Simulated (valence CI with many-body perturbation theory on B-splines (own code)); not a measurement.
Values are calculated unless marked as measured or tabulated.
**Pa⁷⁺: magnetic and hyperfine properties of the levels**

Method: relativistic CI+MBPT: six valence electrons over a frozen Dirac-Fock core [Xe] 4f14 5d10, radial functions for each j: 9 s, 9 p, 8 d, 6 f, 3 g, 1 h, with the one-electron correlation potential Σ1, the two-electron term Σ2, the three-electron term Σ3, Breit, model QED; selected CI, second order for the rest, scaled by the run's own slope (own B-spline code, finite nucleus).

No measured spectrum was set against this ion. As an estimate, levels hold to about 250 cm⁻¹ or 0.2 % of their energy and the worst to 1 %, as in measured heavy ions of charge 2 to 7; those with d or f electrons hold less well. Among the levels kept, up to 700 cm⁻¹ of a level comes from second order outside the variational space, and about a tenth of that is noise between levels of different J, which matters for small intervals.

A/g_I is the dipole constant over the nuclear g factor μ/I (μ in nuclear magnetons, uniformly magnetised nucleus), B/Q the quadrupole constant per barn. Both hold the static response of the core; the bare values leave it out. Large factors of s and p1/2 electrons are usually good to 5 to 10 %; those of open d and f shells near neutrality can be off by tens of per cent, and small factors of p3/2, d and f electrons come from cancelling terms and can be off by a factor of two or in sign, in half-filled shells by more. B is blank for J = 1/2, where it vanishes, and for nearly pure S terms. Energies count from the lowest level. Levels with J = 0 are left out.

Levels are named by their leading jj configuration (3d3/2^4 stands for four electrons in 3d with j = 3/2), which in mixed levels can hold well under half, so a name can repeat and another be missing. Letters in brackets count levels of one name in rising energy.

```tsv
Level	E (cm⁻¹)	g	A/g_I (MHz)	A/g_I bare	B/Q (MHz/b)	B/Q bare
(6s^2 6p1/2^2 6p3/2^2) J=2	0.0	1.360	3570	2870	2440	2200
(6s^2 6p1/2 6p3/2^3) J=1	81731	1.491	-11500	-11300	-4920	-4360
(6s^2 6p1/2 6p3/2^3) J=2	87170	1.117	16000	14800	-11200	-9940
(5f5/2 6s^2 6p1/2^2 6p3/2) J=3	98758	0.982	1420	1320	-2130	-2070
(5f5/2 6s^2 6p1/2^2 6p3/2) J=4	103830	1.152	1260	1230	3190	2480
(5f5/2 6s^2 6p1/2^2 6p3/2) J=2	107370	0.971	3630	3540	-5590	-5000
(5f5/2 6s^2 6p1/2^2 6p3/2) J=1	107860	0.408	-733	144	518	355
(5f7/2 6s^2 6p1/2^2 6p3/2) J=5	111370	1.232	1040	975	5490	4270
(5f7/2 6s^2 6p1/2^2 6p3/2) J=3	111420	1.183	285	515	-6720	-6210
(5f7/2 6s^2 6p1/2^2 6p3/2) J=4	118110	1.085	1230	1170	1440	887
(5f7/2 6s^2 6p1/2^2 6p3/2) J=2	124680	0.979	-685	-49.1	1000	571
(5f5/2 6s^2 6p1/2 6p3/2^2) J=3 [a]	174120	0.977	5580	5300	-7540	-6830
(5f5/2 6s^2 6p1/2 6p3/2^2) J=2 [a]	174410	0.818	4990	4820	-2590	-2420
(5f5/2 6s^2 6p1/2 6p3/2^2) J=1 [a]	177640	0.501	5800	6050	695	530
(5f5/2 6s^2 6p1/2 6p3/2^2) J=4 [a]	178320	1.108	4290	4090	-2630	-2580
(5f7/2 6s^2 6p1/2 6p3/2^2) J=4	181730	1.207	-2470	-2270	2130	1580
(5f7/2 6s^2 6p1/2 6p3/2^2) J=5 [a]	182980	1.213	-1820	-1630	4750	3750
(5f5/2 6s^2 6p1/2 6p3/2^2) J=3 [b]	185090	1.193	-842	-627	-2700	-2490
(5f5/2 6s^2 6p1/2 6p3/2^2) J=5	186420	1.060	7490	7010	1210	808
(5f5/2 6s^2 6p1/2 6p3/2^2) J=2 [b]	188750	1.051	2310	2210	-1340	-1160
(5f5/2 6s^2 6p1/2 6p3/2^2) J=4 [b]	189700	1.101	-1230	-1160	1410	1040
(5f7/2 6s^2 6p1/2 6p3/2^2) J=5 [b]	190670	1.143	6090	5700	-570	-873
(5f5/2 6s^2 6p1/2 6p3/2^2) J=1 [b]	192800	0.659	2730	2460	60.7	49.6
(5f7/2 6s^2 6p1/2 6p3/2^2) J=2 [a]	192970	1.026	6370	6480	-757	-887
(5f7/2 6s^2 6p1/2 6p3/2^2) J=6	193370	1.165	6410	6030	1020	409
(5f7/2 6s^2 6p1/2 6p3/2^2) J=3	196460	1.059	7520	7270	1130	820
(5f7/2 6s^2 6p1/2 6p3/2^2) J=1	197560	1.383	-12000	-10100	-591	-542
(5f5/2 6s^2 6p1/2 6p3/2^2) J=3 [c]	198020	1.030	-999	-927	2940	2380
(5f7/2 6s^2 6p1/2 6p3/2^2) J=2 [b]	199020	1.140	-2920	-2340	204	114
```

**Question.** Take the isotope of mass number 231, with I = 3/2, μ = 1.99 μN and Q = -1.72 b. What is the hyperfine structure of (5f5/2 6s^2 6p1/2^2 6p3/2) J=4?

**Answer.** From the table A = 1670 MHz, B = -5480 MHz. Shifts from the centre of gravity in MHz: F = 5/2: -15200, F = 7/2: -5600, F = 9/2: 3230, F = 11/2: 8650.

Time and hardware: the calculation behind this took 30 min (wall time) on one thread of Intel Xeon at 2.3 GHz. The host was shared with other jobs.
